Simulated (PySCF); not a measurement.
# Sg⁷³⁺: ionisation energy

Sg⁷³⁺ [Ar] 3d10 4s2 4p3 [4p1/2^2 4p3/2^1, M_J = 3/2] → Sg⁷⁴⁺ [Ar] 3d10 4s2 4p2 [4p1/2^2, M_J = 0], as a difference of total energies. Calculation: PySCF 2.14, in an uncontracted even-tempered set (15 s from 16 bohr⁻², ratio 2.8; 14 p from 20 bohr⁻², ratio 2.8; 8 d from 36 bohr⁻², ratio 2.8; 4 f from 83 bohr⁻², ratio 3); the two-component X2C-1e Hamiltonian. Correlated levels: [Ne] frozen; the 60 highest virtual spinors dropped. "Screened" scales the spin-orbit matrix elements by Boettger's factors to mimic the two-electron term; Breit and QED terms are absent.

```csv
method,ionisation energy (eV)
GHF (spin-free),5853.6
GMP2 (spin-free),5854.5
GHF (screened spin-orbit),5669.0
GMP2 (screened spin-orbit),5669.9
```

Breit and QED terms and the two-electron picture change are absent.

The spin-free rows relax to the high-spin LS determinant and lack the spin-orbit shift.

The labels give the starting determinants; with spin-orbit coupling the two ends relaxed to ⟨J²⟩ = 3.75, ⟨L²⟩ = 2.89, ⟨S²⟩ = 1.69 and ⟨J²⟩ = 0.00, ⟨L²⟩ = 1.54, ⟨S²⟩ = 1.54.

For comparison: 5680 ± 90 eV (theoretical estimate listed by NIST; NIST Atomic Spectra Database, ionization energies).
